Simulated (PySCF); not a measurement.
Compound: C8H9F (charge +1 and doublet state).
Atom-mapped SMILES: `[CH3:1][CH2:2][C:3]1=[CH:4][CH:5]=[C:6]([F:7])[CH:8][CH+:9]1` (hydrogens: H10, H11, H12 on C1; H13, H14 on C2; H15 on C4; H16 on C5; H17 on C8; H18 on C9)

A GFN2-xTB structure was refined with PBE0-D3(BJ)/def2-SVP geometry optimisation, gas phase (PySCF 2.14.0). Its GFN2-xTB values:

| coordinate | GFN2-xTB |
| --- | --- |
| C1–C2 | 1.509 Å |
| C1–H10 | 1.090 Å |
| C2–C3 | 1.471 Å |
| C2–H13 | 1.104 Å |
| C3=C4 | 1.423 Å |
| C3–C9 | 1.414 Å |
| C4–C5 | 1.370 Å |
| C4–H15 | 1.080 Å |
| C5=C6 | 1.404 Å |
| C5–H16 | 1.080 Å |
| C6–F7 | 1.311 Å |
| C1–C2–C3 | 119.1° |
| C2–C3–C4 | 118.4° |
| C2–C3–C9 | 123.0° |
| C4–C3–C9 | 118.6° |
| C4–C5–C6 | 118.6° |
| C5–C6–F7 | 119.3° |
| C5–C6–C8 | 121.7° |
| C6–C8–C9 | 119.0° |

How do these coordinates change at the PBE0-D3(BJ)/def2-SVP level?

| coordinate | PBE0-D3(BJ)/def2-SVP (Å or °) | change |
| --- | --- | --- |
| C6–F7 | 1.290 | -0.021 |
| C3=C4 | 1.440 | +0.017 |
| C3–C9 | 1.430 | +0.016 |
| C5=C6 | 1.417 | +0.013 |
| C4–H15 | 1.093 | +0.013 |
| C5–H16 | 1.092 | +0.012 |
| C1–H10 | 1.100 | +0.010 |
| C2–H13 | 1.112 | +0.008 |
| C2–C3 | 1.477 | +0.006 |
| C1–C2 | 1.514 | +0.005 |
| C4–C5 | 1.367 | -0.003 |
| C5–C6–C8 | 122.6 | +0.9 |
| C4–C5–C6 | 118.0 | -0.6 |
| C2–C3–C9 | 122.5 | -0.5 |
| C5–C6–F7 | 118.8 | -0.5 |
| C1–C2–C3 | 118.7 | -0.4 |
| C6–C8–C9 | 118.6 | -0.4 |
| C2–C3–C4 | 118.6 | +0.2 |
| C4–C3–C9 | 118.9 | +0.3 |

The energy falls by 1.5 kcal/mol over 7 energy and gradient evaluations, the largest force component goes from 0.0228 to 2.0e-04 Eh/bohr, and the atoms move by 0.024 Å rms after alignment. The bond that changes most is C6–F7 (ends: carbon bonded to 2 C and F; fluorine bonded to C), which shortens by 0.021 Å. Bonds longer at the end by more than 0.005 Å: 14 of 18; shorter: 1. Rotational constants go from 4607, 946.9, 792.9 to 4496, 950.8, 792.5 MHz.

The run used 171 basis functions and 67 SCF cycles in all. On an Arm Neoverse V1 with one thread, shared host, this took 3.0 min.

PBE0-D3(BJ)/def2-SVP frequencies: not computed here. ⟨S²⟩ = 0.761 (exact for a doublet: 0.75).

Conformer computed: `[CH3:1][CH2:2][C:3]1=[CH:4][CH:5]=[C:6]([F:7])[CH:8][CH+:9]1`: C1–C2–C3–C4 180°.

One conformer stands for the species.
